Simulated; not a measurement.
The xenon ion Xe4+, 50 electrons, occupied as [Kr] 4d9.75 5s2 5p2.25 (fractional occupations, a model configuration). Method: scalar-relativistic Kohn-Sham, OLYP, spin-unpolarised, spherical densities, point nucleus; computed with a radial shooting solver on a logarithmic mesh with Libxc functionals.

Local quantities along the radius. ELF = 1/(1 + alpha^2) is the electron localisation function; alpha = (tau - tau_W)/tau_unif compares the Pauli kinetic energy density with that of the uniform gas; r v_xc is r times the local exchange-correlation potential (hartree bohr); 4 pi r^2 rho is in e/bohr. tau is taken from the large components.

r (bohr)	ELF	alpha	r v_xc	4 pi r^2 rho
0.00191	0.999	0.02474	-0.1157	6.247
0.002548	0.999	0.02665	-0.1437	9.897
0.003398	0.999	0.02995	-0.1794	15.32
0.004532	0.999	0.03547	-0.2232	23.01
0.006044	0.998	0.04485	-0.2754	33.17
0.008062	0.996	0.06163	-0.3348	45.32
0.01084	0.991	0.09529	-0.4003	58.04
0.01446	0.973	0.1658	-0.4616	67.40
0.01928	0.901	0.3312	-0.5087	70.34
0.02572	0.660	0.7183	-0.5272	66.41
0.0343	0.365	1.320	-0.5313	61.49
0.04575	0.356	1.346	-0.6249	65.58
0.06102	0.604	0.8100	-0.7651	80.75
0.08138	0.751	0.5756	-0.8902	91.39
0.1085	0.614	0.7933	-0.9335	81.39
0.1448	0.333	1.417	-0.9192	66.03
0.1931	0.500	1.000	-1.079	71.32
0.2575	0.754	0.5712	-1.236	75.55
0.3435	0.605	0.8077	-1.182	49.23
0.4581	0.191	2.055	-0.9413	26.33
0.611	0.619	0.7840	-1.200	28.90
0.815	0.751	0.5761	-1.308	25.68
1.096	0.440	1.128	-1.092	12.44
1.461	0.291	1.562	-0.9018	5.686
1.949	0.606	0.8058	-0.9026	3.063
2.6	0.556	0.8940	-0.5128	0.9875
3.467	0.118	2.739	-0.6614	0.1425
4.625	0.003	18.75	-0.3680	0.006739

On this mesh the ELF has minima near r = 0.040, 0.14, 0.46, 1.5 bohr, which separate the shells, and maxima near 0.0011 (1.00), 0.081 (0.75), 0.26 (0.75), 0.71 (0.76), 2.3 (0.66).

Timing: the calculation behind this took 0.19 s on one thread (processor not recorded).
